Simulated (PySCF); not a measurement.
Input for PySCF:
```python
from pyscf import gto, scf, dft

mol = gto.M(
    atom='''
C    -0.35994749    1.33972464    0.25749879
N    -0.00000000    0.00000000   -0.00000000
C     1.30503589   -0.44877053    0.29362609
C    -0.94508840   -0.89095411   -0.55112489
H     0.29490710    2.03132563   -0.28835847
H    -0.22048513    1.58398674    1.31862692
H    -1.39421123    1.53282426   -0.02045677
H     1.79431965   -0.84151593   -0.60718414
H     1.27892742   -1.28885482    0.99980125
H     1.91441449    0.35017434    0.71146941
H    -1.31613840   -0.51880136   -1.51493547
H    -0.52020326   -1.88299860   -0.69101265
H    -1.83153063   -0.96614026    0.09204992
''',
    basis='6-31g*',
    charge=1,
    spin=1,
    verbose=3,
)

mf = dft.UKS(mol)
mf.xc = 'wb97x'
mf.kernel()
```

**Question.** What does this run give for the Mulliken (on the basis functions themselves) charges in atom order, nuclear repulsion energy, <S^2>, total energy, number of basis functions?

**Answer.** 
The Mulliken (on the basis functions themselves) charges in atom order comes out as C1 -0.44, N2 -0.12, C3 -0.44, C4 -0.44, H5 0.28, H6 0.28, H7 0.26, H8 0.28, H9 0.28, H10 0.26, H11 0.28, H12 0.26, H13 0.28 and the nuclear repulsion energy comes out as 139.3858 Eh. The <S^2> comes out as 0.755, the total energy is -174.139688 Ha and the number of basis functions is 74.

These values belong to the state on which the SCF converged, which isn't shown to be the lowest.

**Question.** Roughly what does it cost on one core?

**Answer.** roughly 29 core-seconds.
